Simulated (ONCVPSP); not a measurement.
## Logarithmic derivatives: Ho, ONCV

| Quantity | Value |
| --- | --- |
| Element | holmium (Ho) |
| Generator | ONCVPSP 4.0.1 |
| Type | optimised norm-conserving Vanderbilt (ONCV) |
| Functional | PBEsol |
| Relativity | scalar-relativistic |
| Frozen core | [Kr] 4d10 |
| Valence charge | 21 |
| Reference configuration | 4f11 5s2 5p6 6s2 |
| Partial waves | 5s+6s: rc 2.25 bohr, ncon 4, nbas 8, qcut 4.5 1/bohr, 2 projectors; 5p: rc 1.90 bohr, ncon 4, nbas 7, qcut 8.8 1/bohr, 3 projectors, debl 1.2 Ha; d scattering state at 0.2 Ha: rc 2.35 bohr, ncon 4, nbas 8, qcut 4.6 1/bohr, 2 projectors, debl 2.1 Ha; 4f: rc 1.25 bohr, ncon 4, nbas 9, qcut 16.3 1/bohr, 2 projectors, debl 0.8 Ha |
| Local potential | polynomial inside 1.10 bohr (lpopt 5, dvloc0 1 Ha) |
| Core correction | polynomial model core, fcfact 0.75 |

In the d channel the program set the typed energies aside and used 0.050, 2.150 Ha.

The phase is arctan(r·R′/R) of the radial function R(r), unwrapped; energies in Ha, scanned from -3 to 5 Ha. A pole is an energy at which the radial function vanishes at the test radius. The pseudo phase is shifted by a multiple of π to meet the all-electron one at the reference energy, and phase errors are pseudo minus all-electron; the curves can meet again beyond the range given. Levels narrower than the energy grid can be missing from the lists of poles. Where the grid stepped over a known ghost or core level, its pole and its step of π were put in at the level’s energy.

```
channel  radius (bohr)  reference energy (Ha)  poles, all-electron       poles, pseudo  unbroken range about the reference energy with phases within 0.05 rad  phase error 1 Ha above the reference energy (rad)
      s           2.29                  -0.14          -1.71, 3.09  -1.71, -0.54, 3.11                                                             above -0.5                                             +0.005
      p           1.93                  -0.95                -0.11               -0.11                                                        the whole range                                             +0.000
      d           2.39                   0.05                 0.80                0.80                                                        the whole range                                             +0.000
      f           1.27                  -0.12                 0.56                0.56                                                        the whole range                                             +0.000
```

Note: ghosts flagged at negative energy: s at -14.6 eV; GHOST(+) flagged for p at 320.2 eV. A true bound ghost makes a file unfit for plane-wave use.

Phases in the d channel:

```
E (Ha)  all-electron  pseudo
 -2.98         1.357   1.357
 -2.76         1.346   1.346
 -2.54         1.333   1.333
 -2.32         1.318   1.318
 -2.10         1.300   1.300
 -1.88         1.278   1.278
 -1.66         1.249   1.249
 -1.44         1.212   1.212
 -1.22         1.160   1.160
 -1.00         1.082   1.082
 -0.78         0.952   0.952
 -0.56         0.699   0.699
 -0.34         0.146   0.146
 -0.12        -0.655  -0.655
  0.10        -1.127  -1.127
  0.32        -1.348  -1.348
  0.54        -1.473  -1.473
  0.76        -1.557  -1.557
  0.98        -1.625  -1.625
  1.20        -1.688  -1.688
  1.42        -1.755  -1.755
  1.64        -1.840  -1.840
  1.86        -1.964  -1.964
  2.08        -2.187  -2.187
  2.30        -2.664  -2.663
  2.52        -3.475  -3.475
  2.74        -4.029  -4.029
  2.96        -4.280  -4.280
  3.18        -4.410  -4.409
  3.40        -4.488  -4.488
  3.62        -4.542  -4.542
  3.84        -4.581  -4.581
  4.06        -4.612  -4.612
  4.28        -4.637  -4.637
  4.50        -4.658  -4.658
  4.72        -4.677  -4.677
  4.94        -4.694  -4.694
```

Timing: the ONCVPSP run behind this took 4.5 s (wall time) on one thread (processor not recorded).
